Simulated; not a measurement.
All-electron atom: the samarium ion Sm3+ in [Kr] 4d10 4f5 5s2 5p4 6s2 (not the ground configuration).

All-electron calculation, scalar-relativistic Kohn-Sham, PBE, spin-polarised, spherical densities, finite nucleus; open shells are filled with parallel spins first (spin-orbit coupling, left out, can overturn this in heavy ions); Fermi nuclear charge, rms radius 5.0819 fm. Program: a radial shooting solver on a logarithmic mesh with Libxc functionals.

Energy parts (Ry):
| part | energy |
|---|---|
| total | -20846.1743 |
| kinetic | 22281.3466 |
| electron-nucleus | -50568.0102 |
| Hartree | 7908.4500 |
| exchange-correlation | -467.9608 |

Orbitals (lengths in bohr, moments of r in powers of bohr; <r^-3> diverges for s and p1/2; r(max) is where P^2 peaks):
orbital,occ.,eigenvalue (Ry),<1/r>,<r^2>,r(max),<r^-3>
1s up,1,-3433.527,68.81,0.0007049,0.01449,-
1s down,1,-3433.516,68.81,0.0007049,0.01449,-
2s up,1,-563.7333,15.93,0.01111,0.08215,-
2s down,1,-563.7258,15.93,0.01111,0.08215,-
2p up,3,-503.2490,14.95,0.008917,0.06635,10160
2p down,3,-503.2383,14.95,0.008917,0.06635,10160
3s up,1,-126.0604,5.826,0.07430,0.2337,-
3s down,1,-125.9226,5.831,0.07420,0.2336,-
3p up,3,-107.1476,5.492,0.07441,0.2291,2100
3p down,3,-107.0091,5.497,0.07428,0.2290,2104
3d up,5,-81.51830,5.212,0.06282,0.1878,285.1
3d down,5,-81.40988,5.217,0.06266,0.1877,285.7
4s up,1,-27.70264,2.450,0.3777,0.5392,-
4s down,1,-27.36354,2.449,0.3774,0.5391,-
4p up,3,-21.47760,2.256,0.4260,0.5626,464.5
4p down,3,-21.13863,2.256,0.4256,0.5624,464.1
4d up,5,-12.73753,1.983,0.5163,0.5866,52.54
4d down,5,-12.39442,1.984,0.5153,0.5863,52.54
5s up,1,-6.06268,0.9891,2.015,1.232,-
5s down,1,-5.73289,0.9778,2.063,1.236,-
5p up,3,-4.42725,0.8634,2.587,1.371,75.88
5p down,1,-4.13602,0.8447,2.702,1.383,71.97
4f up,5,-3.32543,1.471,0.9475,0.6034,7.047
4f down,0,-2.97601,1.463,0.9803,0.6034,7.008
6s up,1,-1.93100,0.4331,9.828,2.796,-
6s down,1,-1.87703,0.4212,10.30,2.868,-

The highest occupied level is 6s down at -25.538 eV. The configuration is held as typed, so some empty levels lie below it. The density falls to 0.001 e/bohr^3 at r = 4.41 bohr. Summed over all electrons, <r^2> = 49.17 bohr^2, which gives a Langevin (diamagnetic) susceptibility term of -38.9 x 10^-6 cm^3/mol. The electron density at the nucleus is 5.569e+05 e/bohr^3 (large components only). Spin moment in Bohr magnetons: 7.

The run behind this needed 0.24 s of wall time on one thread (processor not recorded).
